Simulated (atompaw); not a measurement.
How hard is this protactinium PAW (atompaw) potential?

| Item | Value |
| --- | --- |
| Element | Pa (Z = 91) |
| Generator | atompaw 4.2.0.5 |
| Type | PAW |
| Functional | PBE |
| Relativity | scalar-relativistic |
| Frozen core | [Xe] 4f14 5d10 |
| Valence charge | 13 |
| Reference configuration | 5f2 6s2 6p6 6d1 7s2 7p0 |
| Partial waves | 6s (bound): rc 2.25 bohr; 7s (bound): rc 3.00 bohr; 6p (bound): rc 3.00 bohr; 7p (bound, empty): rc 3.00 bohr; 6d (bound): rc 3.00 bohr; 6d channel at 1.1 Ry: rc 3.00 bohr; 5f (bound): rc 3.00 bohr; 5f channel at 0.65 Ry: rc 3.00 bohr |
| Local potential | troulliermartins scheme with l = 4 at 0 Ry, radius 3.00 bohr |
| Core correction | smooth core density matched at 2.00 bohr |
| Augmentation charge | besselshape compensation charge, radius 2.40 bohr; PAW radius 3.00 bohr; waves and projectors: custom rrkj gramschmidtortho |

The pseudo-atom Hamiltonian at the reference potential is diagonalised in spherical Bessel functions j_l(qr) that vanish at 20 bohr, with q² up to the cutoff. All-electron valence levels (Ry): 6s -3.3570, 7s -0.3059, 6p -1.6463, 7p -0.0856, 6d -0.1739, 5f -0.1727.

Task: How do the lowest levels (Ry) of each channel move with the cutoff, and are there ghosts?

Result:

```tsv
cutoff (Ry)	s #1	s #2	p #1	p #2	p #3	d #1	d #2	f #1	f #2	Σ f·Δε (mRy)
8	-3.3454	-0.3058	-1.6447	-0.0727	0.0550	-0.1709	0.0477	0.0924	0.1993	565.7
10	-3.3552	-0.3059	-1.6460	-0.0781	0.0527	-0.1734	0.0474	-0.0339	0.0935	283.4
12	-3.3567	-0.3059	-1.6460	-0.0831	0.0507	-0.1738	0.0474	-0.1625	0.0930	22.7
15	-3.3567	-0.3059	-1.6462	-0.0853	0.0498	-0.1738	0.0474	-0.1723	0.0930	1.8
18	-3.3568	-0.3059	-1.6463	-0.0853	0.0498	-0.1739	0.0474	-0.1723	0.0930	1.2
21	-3.3569	-0.3059	-1.6463	-0.0854	0.0498	-0.1739	0.0474	-0.1725	0.0930	0.6
25	-3.3570	-0.3059	-1.6463	-0.0855	0.0497	-0.1739	0.0474	-0.1726	0.0930	0.2
30	-3.3570	-0.3059	-1.6463	-0.0855	0.0497	-0.1739	0.0474	-0.1726	0.0930	0.1
400	-3.3570	-0.3059	-1.6463	-0.0855	0.0497	-0.1739	0.0474	-0.1727	0.0930	0.0
```

Result: no extra level below or beside the all-electron valence levels (s, p, d, f tested); 10 mRy is reached at 15 Ry and 1 mRy at 21 Ry.

The atompaw run behind this took 14 s of wall time on one thread (processor not recorded).
